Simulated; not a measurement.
Values are calculated unless marked as measured or tabulated.
Tc III, 41 electrons, occupied as [Ar] 3d10 4s1 4p6 4d6 (not the ground configuration). Level of theory: scalar-relativistic Kohn-Sham, PBE, spin-polarised, spherical densities, finite nucleus; open shells are filled with parallel spins first (spin-orbit coupling, left out, can overturn this in heavy ions); Fermi nuclear charge, rms radius 4.4112 fm (a radial shooting solver on a logarithmic mesh with Libxc functionals).

Radial electron density D(r) = 4 pi r^2 rho(r):

r (bohr)  D(r) (e/bohr)  spin D(r)
0.004821          12.87     0.0191
0.005568          15.87     0.0234
0.00643           19.37     0.0283
0.007367          23.13     0.0334
0.008508          27.57     0.0391
0.009826          32.38     0.0450
0.01126           37.11     0.0502
0.013             42.06     0.0547
0.01501           46.65     0.0574
0.01734           50.48     0.0574
0.01987           53.06     0.0542
0.02294           54.40     0.0469
0.0265            54.17     0.0358
0.03036           52.66     0.0230
0.03506           50.20    0.00970
0.04049           47.72    0.00116
0.04676           46.33    0.00319
0.05357           46.94     0.0200
0.06187           50.09     0.0570
0.07145           55.46      0.112
0.08186           61.29      0.175
0.09454           66.19      0.240
0.1092            67.62      0.292
0.1261            64.45      0.331
0.1445            57.95      0.371
0.1668            49.93      0.449
0.1927            44.21      0.591
0.2208            43.13      0.778
0.2549            46.26      0.961
0.2944            50.67       1.01
0.34              52.03      0.826
0.3896            48.03      0.469
0.4499            38.70     0.0868
0.5196            27.41   -0.00452
0.5953            18.53      0.380
0.6875            13.23       1.28
0.794             11.84       2.45
0.9169            12.27       3.46
1.051             12.38       3.97
1.213             11.19       3.93
1.401             8.882       3.42
1.605             6.380       2.70
1.854             4.047       1.90
2.141             2.332       1.19
2.473             1.224      0.667
2.833            0.6078      0.339
3.272            0.2577      0.142
3.778           0.09399     0.0496
4.329           0.03039     0.0149
4.999          0.007322    0.00315
5.773          0.001344   0.000475
6.668         0.0001810  0.0000466

D(r) has 4 maxima, at r = 0.0241, 0.107, 0.329, 1.00 bohr, and minima at 0.0483, 0.212, 0.800 bohr, inside which lie 2.03, 11.09, 29.20 electrons.

Run time: the run behind this took 0.2 s (wall time) on one thread (processor not recorded).
